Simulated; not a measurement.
Nudged elastic band run: CH$_{7}$BS$_{2}$Si

Input file:

```yaml
crystal:
  periodic: [false, false, false]
  atoms:
    - { symbol: C, position_ang: [-1.847778, -0.167575, -0.488065] }
    - { symbol: Si, position_ang: [-0.172671, -0.759377, 0.124018] }
    - { symbol: B, position_ang: [0.983105, 0.590266, 1.036965] }
    - { symbol: S, position_ang: [2.820676, 0.081336, 1.084717] }
    - { symbol: S, position_ang: [2.134651, 1.473336, -0.289173] }
    - { symbol: H, position_ang: [-2.482493, 0.13754, 0.363221] }
    - { symbol: H, position_ang: [-1.744829, 0.703956, -1.159294] }
    - { symbol: H, position_ang: [-2.377449, -0.96416, -1.039915] }
    - { symbol: H, position_ang: [0.656545, -1.196303, -1.07889] }
    - { symbol: H, position_ang: [-0.368361, -1.992836, 0.968195] }
    - { symbol: H, position_ang: [0.642465, 1.39424, 1.868153] }
    - { symbol: H, position_ang: [1.833141, 0.644277, -1.355931] }
basis:
  gaussian: { orbitals: "6-31G*" }
hamiltonian:
  xc: lda
neb:
  order_check: false
  images: 5
  f_tol: 0.05
  max_iterations: 60
  initial_path: idpp
  final_atoms:
    - { symbol: C, position_ang: [-1.93205542, -0.36743088, -0.10239912] }
    - { symbol: Si, position_ang: [-0.14665614, -0.2390526, -0.66171831] }
    - { symbol: B, position_ang: [0.94663891, 1.08274572, 0.36141661] }
    - { symbol: S, position_ang: [1.39133931, 0.44720233, 2.10907879] }
    - { symbol: S, position_ang: [2.7726053, 0.40338719, 0.56379693] }
    - { symbol: H, position_ang: [-1.97945561, -0.56016534, 0.98437998] }
    - { symbol: H, position_ang: [-2.47499411, 0.57239676, -0.30809728] }
    - { symbol: H, position_ang: [-2.45767692, -1.1876266, -0.62226103] }
    - { symbol: H, position_ang: [-0.1042223, -0.05653362, -2.16047906] }
    - { symbol: H, position_ang: [0.55642837, -1.5683735, -0.40069538] }
    - { symbol: H, position_ang: [0.97073338, 2.27911924, 0.22026949] }
    - { symbol: H, position_ang: [2.53431721, -0.86096869, 0.05070939] }
```

Run as:

```bash
$ dft run input.yaml --threads 2 --pin off --max-ram 3072MiB --backend cpu --events-out ev --progress --plain --runs-dir out
```

Output, in part (warnings, iteration lines, the closing report on the highest movable image, with atoms numbered from 0):

```
NEB end point (image 0): max|allowed force component| = 3.729e-3 eV/Å (the criterion of neb.relax_end_points is 1.000e-2)
NEB end point (image 6): max|allowed force component| = 1.726e-3 eV/Å (the criterion of neb.relax_end_points is 1.000e-2)
NEB iter   1: max|band force component| = 1.145e0 eV/Å  barrier→ = 0.3228 eV  barrier← = 0.3378 eV  Δτ_max = 0.2000 Å  (198 SCF iters)
NEB iter   2: max|band force component| = 3.265e-1 eV/Å  barrier→ = 0.1297 eV  barrier← = 0.1447 eV  CI = image 3  Δτ_max = 0.0462 Å  (144 SCF iters)
NEB iter   3: max|band force component| = 2.479e-1 eV/Å  barrier→ = 0.1114 eV  barrier← = 0.1264 eV  CI = image 3  Δτ_max = 0.0394 Å  (151 SCF iters)
NEB iter   4: max|band force component| = 1.173e-1 eV/Å  barrier→ = 0.1054 eV  barrier← = 0.1204 eV  CI = image 3  Δτ_max = 0.0538 Å  (153 SCF iters)
NEB iter   5: max|band force component| = 8.343e-2 eV/Å  barrier→ = 0.1029 eV  barrier← = 0.1179 eV  CI = image 3  Δτ_max = 0.0212 Å  (150 SCF iters)
NEB iter   6: max|band force component| = 4.814e-2 eV/Å  barrier→ = 0.1023 eV  barrier← = 0.1172 eV  CI = image 3  Δτ_max = 0.0000 Å  (293 SCF iters)
Total energy: -31249.22639491 eV, -1148.3878885264 hartree
Atom 0 at    -2.026190    -0.228643    -0.296441 Å, force    -0.048367    -0.016049     0.003842 eV/Å
Atom 1 at    -0.184360    -0.581854    -0.250498 Å, force     0.019799    -0.000809    -0.001624 eV/Å
Atom 2 at     0.900395     0.798602     0.730857 Å, force    -0.018270     0.003053    -0.011100 eV/Å
Atom 3 at     2.310988     0.211363     1.873147 Å, force     0.003086    -0.009546     0.003574 eV/Å
Atom 4 at     2.714489     1.037711     0.013801 Å, force     0.008186     0.000773    -0.012656 eV/Å
Atom 5 at    -2.440740    -0.182674     0.726637 Å, force     0.007967     0.001924    -0.001101 eV/Å
Atom 6 at    -2.232059     0.739187    -0.787011 Å, force     0.015041     0.003564    -0.001110 eV/Å
Atom 7 at    -2.569310    -1.016666    -0.848080 Å, force     0.006159     0.010368     0.003221 eV/Å
Atom 8 at     0.315397    -0.700500    -1.678502 Å, force    -0.001477     0.002009     0.000849 eV/Å
Atom 9 at     0.048968    -1.947486     0.349969 Å, force     0.004479    -0.000846     0.001291 eV/Å
Atom 10 at     0.461464     1.891359     0.996021 Å, force    -0.003757     0.004336     0.004117 eV/Å
Atom 11 at     2.777958    -0.075700    -0.795900 Å, force     0.007154     0.001225     0.010697 eV/Å
Dipole moment:     0.153736     0.065989    -0.294903 e Å
```

The forces met the threshold. A vibrational analysis at the climbing image gives one clearly imaginary mode, 69i cm⁻¹: a first-order saddle point.

Final band (atoms are numbered from 1 in the order of the input):

```tsv
image	path coordinate (Å)	energy (eV)	dihedral C1–Si2–B3–S5 (°)
0	0.00	0.000	-91
1	0.87	0.027	-111
2	1.74	0.080	-129
3	2.61	0.102	-148
4	3.53	0.072	-170
5	4.45	0.012	167
6	5.37	-0.015	144
```

Run time: 18 s on 2 threads of AMD EPYC 9R45 96-Core Processor (Zen 5) (shared host), peak memory 0.17 GiB.
